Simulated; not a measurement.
Reactions of CH10B2Si2, SMILES `B[Si](B)(C)[SiH3]`.

Computed with an electronic-structure code on PBE0-D4/def2-TZVP structures; ΔE is electronic, products minus reactants. CCSD(T)/CBS is the MP2 limit (def2-TZVPP, def2-QZVPP) plus CCSD(T) − MP2 in def2-TZVPP, frozen cores. This one scheme is used for every species. Double bonds are as drawn, so ΔE can hold a change between cis and trans. Functionals use def2-TZVPP. For Br outer-core shells are correlated without core-valence functions, which leaves a few kJ/mol of doubt a bond. Scalar relativity is left out up to krypton. Each species was taken in one conformer, which may not be the lowest. Close contacts that the SMILES don't draw, and that count in the energies: H···B 1.31 Å in `B[Si](B)(C)[SiH3]`; Br···B 2.28 Å in `BC(F)Br`; Cl···B 2.18 Å in `B[SiH](N)Cl`.

```csv
reaction,CCSD(T)/CBS(def2) (kcal/mol)
`B[Si](B)(C)[SiH3]` + `NCS` → `BSCN` + `B[SiH](C)[SiH3]`,-20.9
`B[Si](B)(C)[SiH3]` + `BO` → `BOB` + `B[SiH](C)[SiH3]`,?
`B[Si](B)(C)[SiH3]` + `C=C=C=S` → `BC=C=C=S` + `B[SiH](C)[SiH3]`,-0.3
`B[Si](B)(C)[SiH3]` + `C[SiH3]` → `BC[SiH3]` + `B[SiH](C)[SiH3]`,?
`B[Si](B)(C)[SiH3]` + `FC(F)Br` → `BC(F)Br` + `B[Si](C)(F)[SiH3]`,-44.6
`B[Si](B)(C)[SiH3]` + `CN[SiH2]Cl` → `BN(C)[SiH2]Cl` + `B[SiH](C)[SiH3]`,-28.7
`B[Si](B)(C)[SiH3]` + `N[SiH](F)Cl` → `B[SiH](N)Cl` + `B[Si](C)(F)[SiH3]`,18.3
`B[Si](B)(C)[SiH3]` + `B/C=C(/N)F` → `B/C=C(/B)N` + `B[Si](C)(F)[SiH3]`,-40.9
```

(1) Fill in the missing values. (Estimate.)

Largest T1 diagnostic: 0.019, for `C=C=C=S`.

Results:

(1) The program gave: `B[Si](B)(C)[SiH3]` + `BO` → `BOB` + `B[SiH](C)[SiH3]`: -21.2 kcal/mol; `B[Si](B)(C)[SiH3]` + `C[SiH3]` → `BC[SiH3]` + `B[SiH](C)[SiH3]`: +0.2 kcal/mol.

Wall times of runs on species here (5 to 15 atoms): PBE0-D4/def2-TZVPP single point (19 runs), 0.65 to 6.5 s each; PBE0-D4/def2-TZVP relaxation (19 runs), 2.9 s to 1.8 min each; CCSD(T)/def2-QZVPP single point (2 runs), 37 to 71 s each; PBE0-D4/def2-TZVP vibrational analysis (17 runs), 13 s to 5.1 min each. They ran on 2 to 4 threads of various AMD EPYC, Arm Neoverse and Intel Xeon processors (where recorded). Some hosts were shared, so the times are rough. The program was a development build.
